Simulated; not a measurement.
Results of a calculation; reference values are marked as such.
Ionisation ladder of krypton, from Kr XXIII to Kr XXXI. Each ion is in the ground configuration listed by NIST, and IE = E(next ion) - E(this ion). Code: a radial shooting solver on a logarithmic mesh with Libxc functionals. Model: non-relativistic Kohn-Sham, TPSS, spin-polarised, spherical densities, point nucleus; open shells are filled with parallel spins first; meta-GGA in the generalised Kohn-Sham scheme.

species    configuration  E (hartree)  IE, Delta-SCF (eV)  <r> HOMO (bohr)  IE, NIST (eV)       kind  error (eV)
Kr XXIII    [Ne] 3s2 3p2  -2452.07635              988.48            0.447            999  semi-emp.       -10.5
Kr XXIV     [Ne] 3s2 3p1  -2415.75039              1036.5            0.442           1042  semi-emp.        -5.5
Kr XXV          [Ne] 3s2  -2377.65864              1135.5            0.454           1155  semi-emp.       -19.5
Kr XXVI         [Ne] 3s1  -2335.92860              1188.5            0.450         1205.2  semi-emp.       -16.7
Kr XXVII            [Ne]  -2292.25149              2926.0            0.158           2929  semi-emp.        -2.9
Kr XXVIII   [He] 2s2 2p5  -2184.72339              3064.1            0.156           3072  semi-emp.        -7.9
Kr XXIX     [He] 2s2 2p4  -2072.11797              3199.9            0.155           3228  semi-emp.       -28.1
Kr XXX      [He] 2s2 2p3  -1954.52422              3391.6            0.152           3380  semi-emp.       +11.6
Kr XXXI     [He] 2s2 2p2  -1829.88619              3538.3            0.150           3584  semi-emp.       -45.7

Reference values: NIST Atomic Spectra Database (exp. = measured, semi-emp. = semi-empirical, theory = theoretical value adopted there). The ionisation energy per charge of the ion left behind rises most, in proportion, at Kr XXVII ([Ne]), from 45.712 to 108.37 eV. Against the entries that are not theoretical the mean signed error is -0.8 % and the largest -1.7 %. Relativity is left out here; it binds the outer s electron of Kr25+ more strongly by about 13 eV or 1.1 % (one-electron estimate). Open shells are spherical and high-spin; term and fine-structure splittings are not resolved.

Timing: 10 timed runs behind this took 0.05 to 0.08 s of wall time each (median 0.07 s), on one thread (processor not recorded).
